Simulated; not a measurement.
Reaction (formal exchange of groups at a B–N bond): `CB(N)Cl` + `BC` → `BCB(C)Cl` + NH₃

Isolated molecules relaxed with PBE0-D4/def2-TZVP; ΔE leaves out vibrations. CBS: MP2 limit from def2 TZ/QZ plus the TZ coupled-cluster correction, frozen cores. This one scheme is used for every species. DFT in def2-TZVPP. Each species was taken in one conformer, which may not be the lowest.

`CB(N)Cl`:

Z-matrix (Å, degrees):
```
C
B 1 1.563
H 1 1.094 2 110.4
H 1 1.093 2 113.2 3 -121.5
H 1 1.094 2 110.4 3 117.0
N 2 1.389 1 124.0 3 121.5
Cl 2 1.786 1 119.1 3 -58.5
H 6 1.005 2 123.0 1 180.0
H 6 1.005 2 122.4 1 0.0
```

`BC`:

Cartesian coordinates in Å:
```
B 0.243 0.771 0.345
C -0.259 -0.572 -0.239
H 0.279 1.761 -0.330
H 0.669 0.836 1.464
H -0.963 -0.485 -1.068
H 0.655 -1.021 -0.668
H -0.624 -1.291 0.497
```

`BCB(C)Cl`:

```xyz
12

B     0.897    1.588    0.083
C     0.427    0.426    0.999
B     0.150   -0.797    0.063
C    -1.146   -0.972   -0.782
Cl    1.386   -2.059   -0.040
H     2.035    1.958    0.084
H     0.124    2.108   -0.670
H    -0.558    0.704    1.398
H     1.134    0.186    1.792
H    -1.728   -0.053   -0.869
H    -0.944   -1.373   -1.778
H    -1.778   -1.716   -0.280
```

NH₃:

Z-matrix (Å, degrees):
```
N
H 1 1.013
H 1 1.013 2 107.1
H 1 1.013 2 107.1 3 -114.5
```

| species | r2SCAN energy (Eh) |
| --- | --- |
| `CB(N)Cl` | -580.98284 |
| `BC` | -65.91210 |
| `BCB(C)Cl` | -590.30433 |
| NH₃ | -56.54856 |

(1) Work out ΔE.

Largest T1 diagnostic among the species: 0.011.

## Answers

(1) ΔE = (-590.30433) + (-56.54856) − (-580.98284) − (-65.91210) = 0.04205 Eh = +110.4 kJ/mol. CCSD(T)/CBS gives +106.3 kJ/mol.

In def2-TZVPP, CCSD(T) changes the Hartree–Fock value by −16.3 kJ/mol (the triples alone add −2.5 kJ/mol) and MP2 changes it by −16.7 kJ/mol. The D4 term adds −5.8 kJ/mol with B3LYP and −3.4 kJ/mol with PBE0; it sums over pairs of atoms, weighted by their polarisabilities, and B3LYP, whose exchange is more repulsive, gets the larger term.

B3LYP here is the variant with VWN-RPA as its local correlation; programs differ in this.

Wall-clock times of runs on species here (4 to 12 atoms): PBE0-D4/def2-TZVPP single point (4 runs), 0.46 to 3.1 s each on 2 to 4 threads; CCSD(T)/def2-TZVPP single point (4 runs), 1.6 s to 2.7 min each on 2 to 4 threads, plus one NVIDIA H100 GPU for one of the runs; PBE0-D4/def2-TZVP relaxation (4 runs), 2.4 to 54 s each on 2 to 4 threads; PBE0-D4/def2-TZVP vibrational analysis (3 runs), 7.5 to 91 s each on 2 threads. They ran on AMD EPYC 7R13 or Arm Neoverse V1 (where recorded). Some hosts and some GPUs were shared, and the program was a development build.
